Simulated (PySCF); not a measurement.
**A ladder of Hamiltonians for Db⁹⁹⁺ (dubnium, charge +99)**

Occupied: 1s1/2, 2s1/2, 2p1/2. Hartree-Fock calculated with PySCF 2.14 in an uncontracted even-tempered set (18 s from 37 bohr⁻², ratio 2.3; 16 p from 44 bohr⁻², ratio 2.3), Gaussian nucleus throughout. NR is non-relativistic, sf-X2C the spin-free one-electron X2C Hamiltonian, X2C adds the bare one-electron spin-orbit term, X2C-SNSO screens it by Boettger's factors, DC is four-component Dirac-Coulomb, and the Gaunt term is added at first order (total energies over the DC spinors, levels after relaxing the spinors in that mean field). QED terms are absent. Levels marked empty are virtual spinors of this ion.

```json
{"Hamiltonian": "X2C", "E (hartree)": "-19898.6665", "E − E(DC) (hartree)": "8.1980", "CPU seconds": "0.33"}
{"Hamiltonian": "X2C-SNSO", "E (hartree)": "-19885.6040", "E − E(DC) (hartree)": "21.2604", "CPU seconds": "0.33"}
{"Hamiltonian": "DC", "E (hartree)": "-19906.8644", "E − E(DC) (hartree)": "0.0000", "CPU seconds": "22"}
{"Hamiltonian": "DC+Gaunt", "E (hartree)": "-19870.8864", "E − E(DC) (hartree)": "35.9781", "CPU seconds": "37"}
```

```json
{"level (eV)": "1s1/2", "X2C": "-175629.5", "X2C-SNSO": "-175639.9", "DC": "-175905.5", "DC+Gaunt": "-175201.4"}
{"level (eV)": "2s1/2", "X2C": "-44389.3", "X2C-SNSO": "-44392.3", "DC": "-44440.0", "DC+Gaunt": "-44355.8"}
{"level (eV)": "2p1/2", "X2C": "-44050.4", "X2C-SNSO": "-43874.6", "DC": "-43947.6", "DC+Gaunt": "-43778.3"}
{"level (eV)": "2p3/2 (empty)", "X2C": "-35335.7", "X2C-SNSO": "-35369.5", "DC": "-35381.0", "DC+Gaunt": "-35317.9"}
{"level (eV)": "3s1/2 (empty)", "X2C": "-18247.8", "X2C-SNSO": "-18248.4", "DC": "-18260.8", "DC+Gaunt": "-18237.9"}
```

Weight of the small component: 1s1/2 0.175, 2s1/2 0.0442, 2p1/2 0.0443, 2p3/2 0.0356, 3s1/2 0.0180.

Koopmans' value for the highest occupied level at DC+Gaunt: 43778.3 eV, against an ionisation energy of 43800 ± 500 eV (theoretical estimate listed by NIST; NIST Atomic Spectra Database, ionization energies); the former lacks relaxation, correlation, QED and recoil.

The whole ladder took 68 s of wall time on 1 thread of Intel(R) Xeon(R) Platinum 8375C CPU @ 2.90GHz (shared host), launched as `OMP_NUM_THREADS=1 python relrun2.py TASK.json OUT` (a driver that calls PySCF for each Hamiltonian).
